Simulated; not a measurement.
Reaction (cleavage of the B–Si bond): `B[SiH](Br)N=C` + `N=C=N` → `BN=C=N` + `C=N[SiH2]Br`

Isolated molecules relaxed with PBE0-D4/def2-TZVP; ΔE leaves out vibrations. CBS: MP2 limit from def2 TZ/QZ plus the TZ coupled-cluster correction, frozen cores. This one scheme is used for every species. DFT in def2-TZVPP. B3LYP here is the variant with VWN-RPA as its local correlation; programs differ in this. For Br outer-core shells are correlated without core-valence functions, which leaves a few kJ/mol of doubt a bond. Scalar relativity is left out up to krypton. One conformer a species, not always the lowest. Close contacts that the SMILES don't draw, and that count in the energies: Br···B 2.40 Å in `B[SiH](Br)N=C`.

`B[SiH](Br)N=C`:

Z-matrix (Å, degrees):
```
B
Br 1 2.405
Si 1 1.949 2 64.2
H 1 1.193 2 103.4 3 -115.4
H 1 1.192 2 103.5 3 116.5
N 3 1.704 1 123.4 2 -104.9
H 3 1.478 1 126.6 2 94.8
C 6 1.255 3 133.8 1 79.2
H 8 1.095 6 120.3 3 -176.1
H 8 1.099 6 123.5 3 4.0
```

`N=C=N`:

Z-matrix (Å, degrees):
```
N
C 1 1.217
H 1 1.010 2 119.5
N 2 1.217 1 171.2 3 -135.2
H 4 1.010 2 119.5 1 -135.2
```

`BN=C=N`:

Cartesian coordinates in Å:
```
B 0.248 -0.461 -1.481
N -0.063 -0.111 -0.175
C -0.278 0.224 0.953
N -0.625 0.483 2.094
H 1.253 -0.039 -1.972
H -0.498 -1.176 -2.081
H -0.038 1.079 2.662
```

`C=N[SiH2]Br`:

```xyz
8

C    -0.667    0.068    1.392
N     0.049   -0.626    0.624
Si    0.616   -0.047   -0.910
Br   -0.308   -1.287   -2.494
H    -1.005    1.093    1.169
H    -0.997   -0.339    2.355
H     0.232    1.368   -1.164
H     2.081   -0.231   -0.973
```

Question: Is it downhill or uphill in electronic energy at CCSD(T)/CBS, and by how much? (Estimate.)

Answer: the program gave: Downhill: ΔE = -1.29 eV.

Question: What do these levels give: B3LYP-D4, CAM-B3LYP-D4, PBE-QIDH, CAM-B3LYP, HF/def2-TZVPP, MP2/CBS(def2)? (Estimate.)

Answer: The calculation gave: B3LYP-D4 -1.35, CAM-B3LYP-D4 -1.42, PBE-QIDH -1.29, CAM-B3LYP -1.46, HF/def2-TZVPP -1.78, MP2/CBS(def2) -1.34 eV.

Largest T1 diagnostic among the species: 0.017.

From PBE to PBE0 (25 % exact exchange), in def2-TZVPP and without D4, ΔE moves by −0.11 eV. The D4 term adds +0.07 eV with B3LYP and +0.04 eV with PBE0; it sums over pairs of atoms, weighted by their polarisabilities, and B3LYP, whose exchange is more repulsive, gets the larger term.

Wall times of runs on species here (5 to 10 atoms): PBE0-D4/def2-TZVPP single point (4 runs), 0.8 to 2.9 s each; CAM-B3LYP-D4/def2-TZVPP single point (4 runs), 0.9 to 3.5 s each; B3LYP-D4/def2-TZVPP single point (4 runs), 1 to 4.3 s each; PBE0-D4/def2-TZVP relaxation (4 runs), 9 to 61 s each; CCSD(T)/def2-TZVPP single point (4 runs), 2.4 s to 2.6 min each; PBE0-D4/def2-TZVP vibrational analysis (4 runs), 10 s to 2.3 min each. They ran on 2 to 4 threads of Arm Neoverse N1 or Arm Neoverse V2 (where recorded). Some hosts were shared with other jobs. The program was a development build.
